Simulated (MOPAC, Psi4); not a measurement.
Conformational energy of C12H8O3, SMILES c1(occc1)-c1oc(-c2occc2)cc1. Scanned: dihedral O3–C4–C5–O14; all other coordinates were relaxed at GFN2-xTB. Points at φ and −φ are mirror images. Heavy atoms are numbered in the order of the SMILES c1coc(-c2ccc(-c3ccco3)o2)c1, hydrogens after them in the order of the atoms that carry them; the mirror image has the same energies with the sign of each dihedral reversed.

Methods: AM1, restricted, heats of formation // GFN2-xTB (MOPAC); PBE-D3(BJ)/def2-SVP // GFN2-xTB (Psi4).

Energies relative to the lowest point of each profile, in kJ/mol:

```csv
φ / °,AM1
-165,1.9
-150,4.4
-120,11.3
-105,13.5
-75,13.1
-60,10.4
-30,3.2
0,0.0
30,3.2
75,13.1
165,1.9
180,0.9
```

Q: Predict the corresponding PBE-D3(BJ)/def2-SVP column.

A: -165: 1.8; -150: 6.7; -120: 20.5; -105: 25.9; -75: 24.7; -60: 19.4; -30: 10.1; 0: 6.9; 30: 10.1; 75: 24.7; 165: 1.8; 180: 0.0 (kJ/mol).
